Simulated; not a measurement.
Reaction (formal exchange of groups at the Hf–N bond): `C[N](C)[Hf]([NH2])([OH])[Cl]` + `C#CCC` → `C#[C][Hf]([OH])([Cl])[N](C)C` + `CCN`

Program: an electronic-structure code. Geometries: PBE0-D4/def2-TZVP. ΔE: electronic, gas phase. CCSD(T)/CBS is the MP2 limit (def2-TZVPP, def2-QZVPP) plus CCSD(T) − MP2 in def2-TZVPP, frozen cores. Functionals use def2-TZVPP. B3LYP here is the variant with VWN-RPA as its local correlation; programs differ in this. HSE06 is defined as in plane-wave codes. Elements past krypton have def2 core potentials. For Hf outer-core shells are correlated without core-valence functions, which leaves a few kJ/mol of doubt a bond. One conformer a species, not always the lowest.

```json
{"level": "LDA (SPW92)", "ΔE (kJ/mol)": "88.8", "difference from CCSD(T)/CBS": "12.2"}
{"level": "PBE-D4", "ΔE (kJ/mol)": "80.5", "difference from CCSD(T)/CBS": "3.9"}
{"level": "revPBE-D4", "ΔE (kJ/mol)": "77.5", "difference from CCSD(T)/CBS": "0.9"}
{"level": "BLYP-D4", "ΔE (kJ/mol)": "79.3", "difference from CCSD(T)/CBS": "2.7"}
{"level": "r2SCAN-D4", "ΔE (kJ/mol)": "80.3", "difference from CCSD(T)/CBS": "3.7"}
{"level": "PBE0-D4", "ΔE (kJ/mol)": "81.2", "difference from CCSD(T)/CBS": "4.6"}
{"level": "r2SCANh-D4", "ΔE (kJ/mol)": "80.8", "difference from CCSD(T)/CBS": "4.2"}
{"level": "r2SCAN0-D4", "ΔE (kJ/mol)": "81.5", "difference from CCSD(T)/CBS": "4.9"}
{"level": "HSE06-D4", "ΔE (kJ/mol)": "80.9", "difference from CCSD(T)/CBS": "4.3"}
{"level": "BHLYP-D4", "ΔE (kJ/mol)": "80.4", "difference from CCSD(T)/CBS": "3.8"}
{"level": "CAM-B3LYP-D4", "ΔE (kJ/mol)": "83.5", "difference from CCSD(T)/CBS": "6.9"}
{"level": "ωB97X-V", "ΔE (kJ/mol)": "79.3", "difference from CCSD(T)/CBS": "2.7"}
{"level": "ωB97M-V", "ΔE (kJ/mol)": "78.9", "difference from CCSD(T)/CBS": "2.3"}
{"level": "B2PLYP", "ΔE (kJ/mol)": "77.7", "difference from CCSD(T)/CBS": "1.1"}
{"level": "PBE-QIDH", "ΔE (kJ/mol)": "79.0", "difference from CCSD(T)/CBS": "2.4"}
{"level": "PBE", "ΔE (kJ/mol)": "80.1", "difference from CCSD(T)/CBS": "3.5"}
{"level": "revPBE", "ΔE (kJ/mol)": "77.2", "difference from CCSD(T)/CBS": "0.6"}
{"level": "BLYP", "ΔE (kJ/mol)": "78.6", "difference from CCSD(T)/CBS": "2.0"}
{"level": "PBE0", "ΔE (kJ/mol)": "80.9", "difference from CCSD(T)/CBS": "4.3"}
{"level": "B3LYP", "ΔE (kJ/mol)": "80.2", "difference from CCSD(T)/CBS": "3.6"}
{"level": "r2SCANh", "ΔE (kJ/mol)": "80.8", "difference from CCSD(T)/CBS": "4.2"}
{"level": "r2SCAN0", "ΔE (kJ/mol)": "81.5", "difference from CCSD(T)/CBS": "4.9"}
{"level": "HSE06", "ΔE (kJ/mol)": "80.7", "difference from CCSD(T)/CBS": "4.1"}
{"level": "BHLYP", "ΔE (kJ/mol)": "80.4", "difference from CCSD(T)/CBS": "3.8"}
{"level": "CAM-B3LYP", "ΔE (kJ/mol)": "83.2", "difference from CCSD(T)/CBS": "6.6"}
{"level": "LC-ωPBE", "ΔE (kJ/mol)": "86.7", "difference from CCSD(T)/CBS": "10.1"}
{"level": "RPA@PBE/def2-TZVPP", "ΔE (kJ/mol)": "63.5", "difference from CCSD(T)/CBS": "-13.1"}
{"level": "HF/def2-SVP", "ΔE (kJ/mol)": "75.6", "difference from CCSD(T)/CBS": "-1.0"}
{"level": "MP2/def2-SVP", "ΔE (kJ/mol)": "77.5", "difference from CCSD(T)/CBS": "0.9"}
{"level": "CCSD/def2-SVP", "ΔE (kJ/mol)": "75.9", "difference from CCSD(T)/CBS": "-0.7"}
{"level": "CCSD(T)/def2-SVP", "ΔE (kJ/mol)": "73.6", "difference from CCSD(T)/CBS": "-3.0"}
{"level": "HF/def2-TZVPP", "ΔE (kJ/mol)": "74.2", "difference from CCSD(T)/CBS": "-2.4"}
{"level": "MP2/def2-TZVPP", "ΔE (kJ/mol)": "75.8", "difference from CCSD(T)/CBS": "-0.8"}
{"level": "SCS-MP2/def2-TZVPP", "ΔE (kJ/mol)": "72.8", "difference from CCSD(T)/CBS": "-3.8"}
{"level": "CCSD/def2-TZVPP", "ΔE (kJ/mol)": "73.9", "difference from CCSD(T)/CBS": "-2.7"}
{"level": "CCSD(T)/def2-TZVPP", "ΔE (kJ/mol)": "71.7", "difference from CCSD(T)/CBS": "-4.9"}
{"level": "HF/def2-QZVPP", "ΔE (kJ/mol)": "74.1", "difference from CCSD(T)/CBS": "-2.5"}
{"level": "MP2/def2-QZVPP", "ΔE (kJ/mol)": "78.6", "difference from CCSD(T)/CBS": "2.0"}
{"level": "HF/CBS(def2)", "ΔE (kJ/mol)": "74.1", "difference from CCSD(T)/CBS": "-2.5"}
{"level": "MP2/CBS(def2)", "ΔE (kJ/mol)": "80.8", "difference from CCSD(T)/CBS": "4.2"}
{"level": "CCSD(T)/CBS", "ΔE (kJ/mol)": "76.6", "difference from CCSD(T)/CBS": "0"}
```

Largest T1 diagnostic among the species: 0.015.

Leaving LDA and LC-ωPBE aside and taking each functional with its dispersion term where it has one, the values, not all of them listed here, spread over 7.1 kJ/mol, from B97M-V to CAM-B3LYP-D4. LDA lies +8.7 kJ/mol from PBE without D4. At CCSD(T), def2-SVP lies −3.0 kJ/mol from the extrapolated value and def2-TZVPP −4.9 kJ/mol.

CCSD(T)/CBS has its own doubt, a few kJ/mol and more with outer-core shells, so smaller differences from it don't rank the levels.

Wall-clock times of runs on species here (10 to 16 atoms): CCSD(T)/def2-SVP single point (4 runs), 1.2 to 4.7 s each on 2 to 4 threads, plus one NVIDIA H100 GPU for 2 of the runs; BLYP-D4/def2-TZVPP single point (4 runs), 0.95 to 4.4 s each on 2 to 4 threads, plus one NVIDIA H100 GPU for 2 of the runs; CAM-B3LYP-D4/def2-TZVPP single point (4 runs), 1.4 to 6.5 s each on 2 to 4 threads, plus one NVIDIA H100 GPU for 2 of the runs; wB97X-V/def2-TZVPP single point (4 runs), 3.1 to 6 s each on 2 to 4 threads, plus one NVIDIA H100 GPU for 2 of the runs; wB97M-V/def2-TZVPP single point (4 runs), 4.1 to 9.1 s each on 2 to 4 threads, plus one NVIDIA H100 GPU for 2 of the runs; PBE0-D4/def2-TZVP vibrational analysis (4 runs), 47 s to 3.7 min each on 2 to 4 threads, plus one NVIDIA H100 GPU for 2 of the runs. They ran on AMD EPYC 7R13 or Arm Neoverse V1 (where recorded). Some hosts and some GPUs were shared with other jobs. The program was a development build.
